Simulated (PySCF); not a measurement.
Isomers C₆H₈F₂O:

A. `C(OC/C=C/C=C)(F)F`
B. SMILES FC(OCC(C=C)=C)F
C. SMILES CC1(C)C[C@@]1(F)C(=O)F

Spectrum 1. 13C{1H} NMR (computed): δ 149.0 (C), 144.1 (CH), 130.2 (CH2), 124.6 (CH2), 123.0 (CH), 65.0 (CH2).

Spectrum 2. 13C{1H} NMR (computed): δ 146.9 (CH), 143.9 (CH), 135.0 (CH), 129.0 (CH2), 123.5 (CH), 72.1 (CH2).

Spectrum 3. 13C{1H} NMR (computed): δ 172.3 (C), 81.5 (C), 36.3 (C), 34.1 (CH2), 22.1 (CH3), 20.3 (CH3).

Method: PBE0/pcSseg-1 with gauge-including orbitals, geometry from GFN2-xTB, in PySCF (averaged over atoms made equivalent by symmetry, fast rotation or ring inversion, one computed conformer, relativity neglected, in vacuum).

Shifts are taken against calculated references (same method and geometry level): 13C against TMS. Splittings of carbon signals by F and P are missing where no couplings were computed. Shifts are as computed. Against solution values, carbons near 30 ppm lie about +3 ppm off and those near 130 ppm about +5 ppm. Of 1211 compounds with measured shifts, 218 miss one by over three times the rms of a fit or turn the order of signals round; such compounds aren't used in these exercises.

Match each spectrum to its structure.

## Answers

1–B, 2–A, 3–C.

- Spectrum 1 (B): 6 13C signals; δC 149.0 is a fully substituted alkene carbon; δC 144.1 is an alkene CH.
- Spectrum 2 (A): 6 13C signals; δC 146.9 is an alkene CH; δC 143.9 is an alkene CH.
- Spectrum 3 (C): 6 13C signals; δC 81.5 is a three-membered-ring carbon; δC 36.3 is a three-membered-ring carbon.

Run times: 3 timed runs behind this (PBE0/pcSseg-1 NMR shielding; inputs of 17 atoms) needed 39 to 49 s of wall time each, on one thread of Arm Neoverse V1 or Intel Xeon at 2.7 GHz. The hosts were shared, so the times are rough.
